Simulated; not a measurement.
A geometry optimisation was started from the structure below. F3Ge (intended: SMILES [F][Ge]([F])[F]), every atom displaced at random, sigma 0.20 A.

```xyz
4

F     -1.2647    -1.3463    -0.3113
Ge     0.1972    -0.0182     0.9884
F      1.5944    -0.2586    -0.0990
F     -0.5269     1.6230    -0.5781
```
Charge 0, spin multiplicity 2.

### Question
Where does a relaxation with B3LYP (VWN5)/def2-TZVP, unrestricted as run take it?

### Answer
After 10 energy evaluations the energy has fallen by 92.0 kcal/mol and the intended bonds are there. Against the start: Newly counted as bonds: F1–Ge2 (2.36 → 1.74 Å), Ge2–F4 (2.38 → 1.74 Å). The end point (C3v): minimum.

Final geometry:
```xyz
4

F     -1.0530    -1.2166    -0.1251
Ge    -0.0371     0.0486     0.4900
F      1.5800    -0.3290    -0.0132
F     -0.4899     1.4969    -0.3517
```

At the end point <S²> = 0.75. Bonds are judged by distance (1.2 times the sum of covalent radii, 1.32 for bridging hydrogen, 1.5 where pieces are held stiffly; atoms across a flat four-ring of two O, N, S or halogen bridges, and doubly bridged s-block atoms, are not joined).
